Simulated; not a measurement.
Relaxation of CH6AlNO (10 atoms, charge 0, multiplicity 1), to a largest force component of 0.015 eV/Å in at most 40 steps.

All numbers below come from RKS r2SCAN-D4/6-31G.

```xyz
10
Properties=species:S:1:pos:R:3
C -1.138 0.980 -0.050
Al 0.472 -0.072 -0.120
N 0.444 -1.842 0.576
O 2.080 0.636 -0.858
H -1.482 1.290 -1.113
H -1.002 1.962 0.525
H -1.972 0.440 0.418
H -0.434 -1.991 0.987
H 1.157 -1.833 1.427
H 1.957 0.378 -1.788
```

Question: Where does it end, and by what steps?

Answer: It converged. Limits of this set-up: no polarisation functions. After 19 steps the energy has fallen by 1.439 eV; H10 moved furthest, 0.74 Å.

```
step  energy less start (eV)  largest force component (eV/Å)  accepted
   0                  0.0000                           3.560       yes
   1                 -0.6836                           2.074       yes
   2                 -0.9912                           2.288       yes
   3                 -1.3367                           0.602       yes
   4                 -1.3840                           0.509       yes
   5                 -1.4167                           0.376       yes
   6                 -1.4240                           0.136       yes
   7                 -1.4273                           0.034       yes
   8                 -1.4284                           0.026       yes
   9                 -1.4121                           0.590        no
  10                 -1.4298                           0.105       yes
  11                 -1.4271                           0.488        no
  12                 -1.4305                           0.031       yes
  13                 -1.4313                           0.171       yes
  14                 -1.4319                           0.117       yes
  15                 -1.4325                           0.123       yes
  16                 -1.4343                           0.177       yes
  17                 -1.4387                           0.077       yes
  18                 -1.4391                           0.039       yes
  19                 -1.4391                           0.003       yes
```

```xyz
10
Properties=species:S:1:pos:R:3
C -1.261 1.048 -0.087
Al 0.363 -0.046 -0.133
N 0.470 -1.589 0.779
O 1.694 0.492 -1.063
H -1.646 1.217 -1.101
H -1.056 2.036 0.347
H -2.056 0.577 0.504
H -0.285 -1.957 1.344
H 1.275 -2.202 0.803
H 2.584 0.373 -1.388
```

Whether the end is a true minimum wasn't checked by a vibrational analysis.

Time of the run: 83 s on 1 CPU thread of a shared host.
